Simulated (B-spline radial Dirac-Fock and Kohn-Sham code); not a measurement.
**EELS cross sections of the Os N4 edge**

System: the Os atom, [Xe] 4f14 5d6 6s2. These are calculated numbers from a radial finite-basis atomic code; the model is the first Born approximation with generalised oscillator strengths from a Dirac-Hartree-Slater potential (longitudinal and transverse terms; continuum final states only, so no white lines or fine structure). The edge is taken at 293.1 eV (tabulated value).

Edge shape dσ/dE in barn per eV:

```
E − edge (eV)  80 kV, 20 mrad  120 kV, 50 mrad  200 kV, 100 mrad
            1            27.4             30.1              23.3
            3            26.2             29.9              23.2
            6            24.9             29.6              23.0
           10            23.6             29.5              22.9
           15            22.4             29.4              22.9
           20            21.2             29.1              22.8
           30            18.9             27.4              21.7
           40            17.3             25.5              20.4
           50            16.2             24.0              19.4
           65            15.4             22.7              18.5
           80            15.4             22.1              18.1
          100            15.8             22.3              18.2
          125            16.5             23.0              18.9
          150            17.0             23.8              19.5
          200            16.8             24.3              20.0
          250            15.5             23.3              19.4
          300            13.8             21.4              18.1
```

For the first setting the maximum lies 1 eV above the edge. The intensity 300 eV above the edge is 50 % of the maximum.
